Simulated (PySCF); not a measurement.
PySCF was given this input:
```python
from pyscf import gto, scf, dft

mol = gto.M(
    atom='''
I    -0.00000000   -0.00000000   -0.02909860
H     0.00000000    0.00000000    1.54222583
''',
    basis='def2-qzvpp',
    ecp={'I': 'def2-qzvpp'},
    verbose=5,
)

mf = dft.RKS(mol)
mf.xc = 'r2scan'
mf = mf.density_fit(auxbasis='def2-universal-jkfit')
mf.kernel()
mf.analyze()
```

**Question.** What does this run give for the number of basis functions, HOMO energy, HOMO-LUMO gap?

**Answer.** 
| Quantity | Value |
|---|---|
| number of basis functions | 112 |
| HOMO energy | -7.09 eV |
| HOMO-LUMO gap | 5.92 eV |
